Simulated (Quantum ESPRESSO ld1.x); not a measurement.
Values are calculated unless marked as measured or tabulated.
Fr IV, configuration [Hg] 6p4. Level of theory: scalar-relativistic Kohn-Sham, LDA (Slater exchange, Perdew-Zunger correlation), spin-polarised, spherical densities, point nucleus; open shells are filled with parallel spins first (ld1.x of Quantum ESPRESSO 7.5).

Unscreened Slater integrals over Kohn-Sham orbitals (hartree). They are taken over the spin-up orbitals.

F0(6p,6p): 0.43501
F2(6p,6p): 0.23969
F0(6p,6s): 0.47219
G1(6p,6s): 0.29824
F0(6p,5d): 0.52817
F2(6p,5d): 0.17809
G1(6p,5d): 0.059307
G3(6p,5d): 0.054540
F0(6s,6s): 0.52671
F0(6s,5d): 0.61877
G2(6s,5d): 0.11725
F0(5d,5d): 0.87247
F2(5d,5d): 0.46132
F4(5d,5d): 0.31202

Derived for the open shells (J is the average intra-shell exchange parameter used in DFT+U). 6p: J = F2/5 = 0.04794 hartree.

Cost: the run behind this took 1.1 s on one thread (processor not recorded).
